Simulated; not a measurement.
Input (CCSD(T)/aug-cc-pVDZ):

Input:
```yaml
crystal:
  periodic: [false, false, false]
  atoms:
    - {symbol: C, position_ang: [-1.91608611, 0.12897384, -0.02406549]}
    - {symbol: C, position_ang: [-0.50380251, 0.39037886, 0.45132899]}
    - {symbol: C, position_ang: [0.44953672, -0.23011568, -0.25094355]}
    - {symbol: C, position_ang: [1.93122570, -0.12686495, 0.02827151]}
    - {symbol: H, position_ang: [-1.99758564, -0.55324551, -0.90801092]}
    - {symbol: H, position_ang: [-2.42411750, 1.06593423, -0.29487500]}
    - {symbol: H, position_ang: [-2.53012608, -0.30912531, 0.77615479]}
    - {symbol: H, position_ang: [0.21165144, -0.88898661, -1.12039148]}
    - {symbol: H, position_ang: [2.08760298, 0.53074106, 0.88802795]}
    - {symbol: H, position_ang: [2.49710396, 0.28338008, -0.82412359]}
    - {symbol: H, position_ang: [2.39022800, -1.10293036, 0.25566948]}
basis:
  gaussian:
    orbitals: aug-cc-pVDZ
total_charge: -1
magnetization: {spin_polarized: false}
correlation: {method: ccsd_t, electrons: outside_noble_gas}
```

Output:

```
WARN dft: RAYON_NUM_THREADS=4 ignored (pool sized by the plan → 4); use --threads N
Functional definition: HF
integrals: 0.48 GiB planned
1541 factors; integrals over basis functions are off by at most 9.6e-4 eV
mean field: 0.66 GiB planned
mean field evaluation 1: about -4227.3635 eV, gradient 2.8e1 eV
mean field evaluation 2: about -4227.3637 eV, gradient 2.8e1 eV
mean field evaluation 4: about -4230.1277 eV, gradient 4.9e0 eV
mean field evaluation 8: about -4230.2238 eV, gradient 1.4e-1 eV
mean field evaluation 16: about -4230.2170 eV, gradient 1.1e0 eV
mean field -4230.22403514 eV, -155.4578659427 hartree, gradient 1.5e-6 eV, S^2 0.000000; 0 other end points of the search recorded, 0 dependent functions left out
4 core orbitals not correlated
reference -4230.22403514 eV, -155.4578659427 hartree; 12, 12 occupied and 139, 139 virtual orbitals, 1541 factors
second order -16.32969548 eV of doubles, -0.00000000 eV of singles
coupled cluster: 1.05 GiB planned
cycle   1  -17.00751160 eV  change   -6.8e-1 eV  update   1.1e-1
cycle   2  -17.45471784 eV  change   -4.5e-1 eV  update   3.8e-2
cycle   3  -17.60072047 eV  change   -1.5e-1 eV  update   3.1e-2
cycle   4  -17.61891752 eV  change   -1.8e-2 eV  update   1.5e-2
cycle   5  -17.60980344 eV  change    9.1e-3 eV  update   1.1e-2
cycle   6  -17.60996388 eV  change   -1.6e-4 eV  update   5.6e-3
cycle   7  -17.61033576 eV  change   -3.7e-4 eV  update   2.3e-3
cycle   8  -17.60983786 eV  change    5.0e-4 eV  update   1.0e-3
cycle   9  -17.60992471 eV  change   -8.7e-5 eV  update   4.9e-4
cycle  10  -17.61022755 eV  change   -3.0e-4 eV  update   2.1e-4
cycle  11  -17.61004552 eV  change    1.8e-4 eV  update   1.1e-4
cycle  12  -17.61001569 eV  change    3.0e-5 eV  update   4.7e-5
cycle  13  -17.61004112 eV  change   -2.5e-5 eV  update   2.5e-5
cycle  14  -17.61003897 eV  change    2.2e-6 eV  update   1.0e-5
perturbative correction -0.72770220 eV, -0.0267425626 hartree
Total energy: -4248.56177631 eV, -156.1317655009 hartree
```
